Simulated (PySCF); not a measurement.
Screening by computed properties: pick the candidate that meets the target.

All species are isolated and taken at one optimised geometry, non-relativistic unless stated; the electronic structure was computed with PySCF and density fitting.

Dipoles, sizes and rotational constants follow the conformer. The torsions of the flexible species, by atom-mapped SMILES:
- `[CH3:1][CH:2]([CH3:3])[CH:4]([F:5])[F:6]`: C1–C2–C4–F5 -56°
- `[CH3:1][O:2]/[CH:3]=[CH:4]\[C@@H:5]([Cl:6])[SiH2:7][OH:8]`: C1–O2–C3–C4 -170°, C3–C4–C5–Cl6 126°, C4–C5–Si7–O8 -63°, H–O8–Si7–C5 -45°
- `[CH3:1][O:2][Si@@H:3]([SiH3:4])[PH2:5]`: C1–O2–Si3–Si4 -168°, H–P5–Si3–O2 -170°, H–P5–Si3–O2 -77°
- `[CH2:1]=[CH:2][P:3]([SiH3:4])[C:5](=[O:6])[O:7][CH3:8]`: C1–C2–P3–Si4 77°, C2–P3–C5–O6 12°, P3–C5–O7–C8 -178°
- `[CH2:1]=[C:2]1[CH:3]=[CH:4]/[C:5]1=[CH:6]\[C:7]([Cl:8])([Cl:9])[Cl:10]`: C5–C6–C7–Cl8 60°
- `[CH3:1][CH2:2][CH2:3][CH:4]([F:5])[F:6]`: C1–C2–C3–C4 180°, C2–C3–C4–F5 64°

(1) Wanted: HOMO energy above -7 eV (PBE0/pcSseg-1) and smallest rotational constant below 0.7 GHz (GFN2-xTB), at GFN2-xTB geometries. Which candidate meets both?
A. `C(C)(C)C(F)F`
B. `CO[Si@@H]([SiH3])P`
C. `[C@@H](/C=C\OC)([SiH2]O)Cl`
D. `C=CP([SiH3])C(=O)OC`

(2) Wanted: HOMO–LUMO gap between 6 eV and 9 eV (PBE0/pcSseg-1) and dipole moment above 3 D (PBE0/pcSseg-1), at GFN2-xTB geometries. Which candidate meets both?
A. `C=C1C=C/C1=C\C(Cl)(Cl)Cl`
B. `CC(C)C(F)F`
C. `C=CP([SiH3])C(=O)OC`
D. `CO/C=C\[C@@H](Cl)[SiH2]O`
E. `[Si@@H](P)([SiH3])OC`
F. `CCCC(F)F`

## Answers

(1) C. Computed values:
| species | HOMO energy | smallest rotational constant |
| --- | --- | --- |
| C(C)(C)C(F)F | -9.16 eV | 2.391 GHz |
| CO[Si@@H]([SiH3])P | -7.26 eV | 1.100 GHz |
| C=CP([SiH3])C(=O)OC | -6.87 eV | 0.775 GHz |
| [C@@H](/C=C\OC)([SiH2]O)Cl | -6.60 eV | 0.608 GHz |

(2) D. Computed values:
```
                 species  HOMO–LUMO gap  dipole moment
C=C1C=C/C1=C\C(Cl)(Cl)Cl        5.42 eV         2.84 D
     C=CP([SiH3])C(=O)OC        6.34 eV         1.64 D
CO/C=C\[C@@H](Cl)[SiH2]O        6.50 eV         3.19 D
    [Si@@H](P)([SiH3])OC        6.89 eV         0.37 D
              CC(C)C(F)F       10.54 eV         2.17 D
                CCCC(F)F       10.69 eV         2.33 D
```

Timing: 6 timed runs behind this (PBE0/pcSseg-1 NMR shielding; inputs of 14 to 17 atoms) took 13 s to 1.8 min of wall time each (median 25 s), on one thread of Arm Neoverse V1 (where recorded). Some hosts were shared with other jobs, which can slow a run.
